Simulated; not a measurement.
The numbers below are computed, except where a source is named.
All-electron atom: No+ in [Rn] 5f12 6d2 7s1 (not the ground configuration). Code: a radial shooting solver on a logarithmic mesh with Libxc functionals. Model: Dirac Kohn-Sham, PBEsol, spin-unpolarised, spherical densities, finite nucleus; open shells are shared between the two j in proportion to 2j + 1; Fermi nuclear charge, rms radius 5.9 fm (estimated from 0.836 A^(1/3) + 0.57 fm).

Unscreened Slater integrals over Kohn-Sham orbitals (eV). Large and small components are both included.

integral           value
F0(6d5/2,6d5/2)   9.4632
F2(6d5/2,6d5/2)   4.8697
F4(6d5/2,6d5/2)   3.1814
F0(6d5/2,6d3/2)   9.7856
F2(6d5/2,6d3/2)   5.0262
G2(6d5/2,6d3/2)   5.0090
G4(6d5/2,6d3/2)   3.2770
F0(6d5/2,7s1/2)   8.3994
G2(6d5/2,7s1/2)   3.5241
F0(6d5/2,5f7/2)   12.117
F2(6d5/2,5f7/2)   3.3291
F4(6d5/2,5f7/2)   1.6384
G1(6d5/2,5f7/2)   1.5513
G3(6d5/2,5f7/2)   1.2007
G5(6d5/2,5f7/2)  0.91399
F0(6d3/2,6d3/2)   10.147
F2(6d3/2,6d3/2)   5.2357
F0(6d3/2,7s1/2)   8.5943
G2(6d3/2,7s1/2)   3.2963
F0(6d3/2,5f7/2)   12.885
F2(6d3/2,5f7/2)   3.8051
G3(6d3/2,5f7/2)   1.4754
G5(6d3/2,5f7/2)   1.1162
F0(7s1/2,7s1/2)   7.7790
F0(7s1/2,5f7/2)   9.8746
G3(7s1/2,5f7/2)  0.49453
F0(5f7/2,5f7/2)   24.649
F2(5f7/2,5f7/2)   12.237
F4(5f7/2,5f7/2)   8.0086
F6(5f7/2,5f7/2)   5.8899

Run time: the run behind this needed 0.24 s on one thread (processor not recorded).
